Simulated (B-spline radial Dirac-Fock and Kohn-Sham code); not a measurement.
Calculated with a B-spline atomic structure program, using multi-electron Dirac-Fock with separately optimised hole states, Breit and Lamb-shift corrections added in first order. Free atoms and ions in their tabulated ground configurations, energies from the vacuum level.

Q: Order these levels by binding energy, lowest first.
A. Ds⁵⁺ 4p3/2
B. Pu⁶⁺ 4s
C. Pt⁵⁺ 3d5/2
D. Bh 4p3/2
E. Ba⁵⁺ 3s
F. Md⁷⁺ 4p3/2

A: E (1362.1 eV), F (1555.2 eV), B (1653.8 eV), D (1751.5 eV), A (1991.7 eV), C (2204.4 eV).

Q: Order these levels by binding energy, lowest first.
A. Te³⁺ 3p3/2
B. Sb 3d3/2
C. Rf 4f5/2
D. Hg²⁺ 4p3/2
E. Fm⁷⁺ 4d3/2
F. Cm⁷⁺ 5s

A: F (494.8 eV), B (545.9 eV), D (609.0 eV), C (720.0 eV), A (864.0 eV), E (1196.3 eV).
